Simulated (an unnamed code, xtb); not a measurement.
C5H5FOSe: 12 structures ranked

12 gas-phase structures of C5H5FOSe, from a drawn sample of its isomers (lower ones may exist). Each was relaxed with GFN2-xTB; where two conformers were screened, the lower at r2SCAN-D4/def2-SVP is listed:

A. `COc1ccc(F)[se]1`, a singlet
B. `O=C1CC[Se]C=C1F`, a singlet
C. `O=C[C@@H]1[Se]CC=C1F`, a singlet
D. `COc1c[se]cc1F`, a singlet
E. `O=C1C=C(F)[Se]CC1`, a singlet
F. `O=C[C@]1(F)C=CC[Se]1`, a singlet
G. `O=C[C@@H]1C=C(F)C[Se]1`, a singlet
H. `OCc1c[se]c(F)c1`, a singlet
I. `O=C[C@]1(F)CC=C[Se]1`, a singlet
J. `FC1=CC[Se]C=CO1`, a singlet
K. `COc1c[se]c(F)c1`, a singlet
L. `C[Se]c1ccc(F)o1`, a singlet

Problem. Which do you expect lowest at r2SCAN-D4/def2-SVP, and how would the others follow?

Solution. Calculated order at r2SCAN-D4/def2-SVP: E (0.0), B (3.0), G (11.4), C (12.2), L (13.5), I (13.8), H (14.5), D (15.4), F (15.5), K (19.4), A (19.8), J (26.8) kcal/mol. Less than 1 kcal/mol parts G and C; L and I; I and H; H and D; D and F; K and A, so the order within those pairs means little.

Energies above the lowest of each column, in kcal/mol; the last columns are at PBE-D3(BJ)/def2-SVP geometries and were run for some of them only (a dash: not run or not comparable):

```tsv
structure	GFN2-xTB	HF/STO-3G	r2SCAN-D4/def2-SVP	PBE-D3(BJ)/def2-SVP	CCSD(T)/def2-SVP + ΔMP2/def2-TZVPP
E	7.3	4.6	0.0	0.0	0.0
B	10.9	7.3	3.0	2.8	2.4
G	18.2	14.4	11.4	10.6	5.8
C	18.8	14.5	12.2	11.3	6.5
L	0.0	0.0	13.5	10.6	10.6
I	18.5	18.9	13.8	12.6	–
H	11.3	16.6	14.5	–	–
D	7.9	12.2	15.4	–	–
F	20.6	22.9	15.5	–	–
K	9.1	12.5	19.4	–	–
A	8.2	10.2	19.8	–	–
J	18.9	27.7	26.8	–	–
```

CCSD(T)/def2-SVP + ΔMP2/def2-TZVPP puts E lowest of those it was run on; GFN2-xTB picks L, HF/STO-3G picks L. Flexible structures stand in one conformer each, not always the lowest. Frequencies (GFN2-xTB) were run for B, C, E, G, L alone. ΔMP2 is the change of the MP2 energy from the smaller to the larger basis.

Over these structures GFN2-xTB departs from r2SCAN-D4/def2-SVP by 7.7 kcal/mol on average once a common shift is removed. The r2SCAN-D4/def2-SVP energy: about 2.6 s on a shared host (unnamed code).

Hardware used for the timed runs behind this: 4 threads of Arm Neoverse V1. The machines were shared, and the unnamed code was a development build.
